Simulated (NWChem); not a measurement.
System: BH$_{2}$OCl$_{2}$F; SMILES of its parts ClB(F)Cl.O

The following NWChem deck was run.

```
start job
memory heap 200 mb stack 900 mb global 1100 mb
geometry units angstroms noautoz
  B      0.211647     0.034637     0.183883
  F      1.019277    -0.003523     1.268706
  Cl    -0.655582     1.583440    -0.077990
  Cl    -0.763304    -1.489536    -0.079946
  O      1.332064    -0.081768    -1.066288
  H      1.209956    -0.975227    -1.430964
  H      2.213677    -0.045841    -0.661338
end
basis spherical
  * library sto-3g
end
dft
  xc b3lyp
  iterations 150
  mulliken
end
task dft energy
```

Coordinates come from a PBE0/def2-SVP optimisation. B3LYP is NWChem's, with the RPA form of VWN correlation.

Give the results of this calculation. (B3LYP/STO-3G.) Quantities: basis functions; energy (Ha); highest occupied level (eV); orbital gap (eV); dipole (D).


```json
{
 "number_of_basis_functions": "35",
 "energy (Ha)": "-1108.82",
 "highest occupied level (eV)": "-5.75",
 "orbital gap (eV)": "10.56",
 "dipole (D)": "6.17"
}
```
